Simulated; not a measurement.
The nuclear charge of the seaborgium ion Sg+ is varied continuously with 105 electrons held in [Rn] 5f14 6d3 7s2. Method: scalar-relativistic Kohn-Sham, BLYP, spin-polarised, spherical densities, point nucleus; open shells are filled with parallel spins first (spin-orbit coupling, left out, can overturn this in heavy ions); computed with a radial shooting solver on a logarithmic mesh with Libxc functionals. By the Hellmann-Feynman theorem dE/dZ = E(electron-nucleus)/Z, the electronic potential at the nucleus. The scalar-relativistic energy here is not variational (the density holds large components alone), so the two differ by a part that grows with Z.

Z      E (hartree)  E(electron-nucleus)/Z (hartree)  HOMO  e(HOMO) (eV)  <r> HOMO (bohr)
105.5  -40025.9353                         -995.075    6d        -7.420            2.304
105.6  -40127.4696                         -996.950    6d        -8.345            2.269
105.7  -40229.2012                         -998.830    6d        -9.294            2.236
105.8  -40331.1303                         -1000.71    6d       -10.264            2.204
105.9  -40433.2574                         -1002.60    6d       -11.256            2.175
106    -40535.5831                         -1004.49    6d       -12.269            2.147
106.1  -40638.1077                         -1006.39    6d       -13.302            2.121
106.2  -40740.8317                         -1008.29    6d       -14.354            2.096
106.3  -40843.7557                         -1010.19    6d       -15.425            2.072
106.4  -40946.8800                         -1012.10    6d       -16.514            2.049
106.5  -41050.2053                         -1014.01    6d       -17.621            2.027
106.6  -41153.7319                         -1015.93    6d       -18.746            2.006
106.7  -41257.4603                         -1017.85    6d       -19.887            1.986
106.8  -41361.3912                         -1019.77    7s       -20.907            2.617
106.9  -41465.5250                         -1021.70    7s       -21.903            2.593
107    -41569.8621                         -1023.64    7s       -22.912            2.570

The central difference of E at Z = 106 is -1024.251 hartree, to compare with the third column; the second derivative is -19.9 hartree.

Timing: 16 timed runs behind this took 0.51 to 0.55 s of wall time each (median 0.52 s), on one thread (processor not recorded).
